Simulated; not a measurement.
Species: the calcium ion Ca4+. Configuration: [He] 2s2 2p4 3s2 3p6 (not the ground configuration). All-electron calculation, scalar-relativistic Kohn-Sham, PBE, spin-polarised, spherical densities, finite nucleus; open shells are filled with parallel spins first; Fermi nuclear charge, rms radius 3.4776 fm. Program: a radial shooting solver on a logarithmic mesh with Libxc functionals.

X-ray form factor f0, the Fourier transform of the density (f0(0) = 16):

sin(theta)/lambda (1/angstrom),f0 (electrons)
0.05,15.798
0.1,15.218
0.15,14.330
0.2,13.233
0.25,12.038
0.3,10.842
0.4,8.733
0.5,7.202
0.6,6.216
0.8,5.183
1,4.514
1.25,3.680
1.5,2.912
2,1.904

The run behind this took 0.18 s of wall time on one thread (processor not recorded).
